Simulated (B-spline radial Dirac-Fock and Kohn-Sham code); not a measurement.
**Atomic berkelium: differential elastic cross section for electrons at 136 keV**

Model: relativistic (Dirac) partial waves in the static field of the Dirac-Fock atom with Furness-McCarthy exchange, without polarisation or absorption potentials. Program: a radial atomic solver.

The run's input, task.json:

```json
{"items": [{
  "Z": 97,
  "q": 0,
  "cfg": [[1, 0, 2], [2, 0, 2], [2, 1, 6], [3, 0, 2], [3, 1, 6], [3, 2, 10], [4, 0, 2], [4, 1, 6], [4, 2, 10], [4, 3, 14], [5, 0, 2], [5, 1, 6], [5, 2, 10], [5, 3, 9], [6, 0, 2], [6, 1, 6], [7, 0, 2]],
  "A": 247,
  "rrms": 5.8153,
  "do": "elastic",
  "energies": [[136000.0, 0]],
  "theta": [0, 10, 20, 30, 40, 50, 60, 70, 80, 90, 100, 110, 120, 130, 140, 150, 160, 170, 180]
}]}
```

Command: `python xray2_run.py task.json out`

```csv
θ (°),dσ/dΩ (a₀²/sr),Sherman function
0,1420,0.000
10,0.245,0.000
20,0.0218,0.008
30,0.00512,0.034
40,0.00191,0.059
50,0.000955,0.051
60,0.000581,-0.006
70,0.000398,-0.100
80,0.000293,-0.214
90,0.000227,-0.331
100,0.000182,-0.437
110,0.000151,-0.519
120,0.000129,-0.565
130,0.000113,-0.569
140,0.000101,-0.527
150,9.33e-05,-0.441
160,8.80e-05,-0.317
170,8.50e-05,-0.166
180,8.41e-05,0.000
```

The total elastic cross section is 0.915 a₀², the first transport cross section 0.00472 a₀² and the second, weighted with (3/2) sin²θ, 0.0101 a₀². The mean deflection is ⟨1 − cos θ⟩ = 0.00515, and 0.094 % of the collisions scatter beyond 90°.

Values without a named source are computed, but for edge energies of neutral atoms, which are taken from tables.
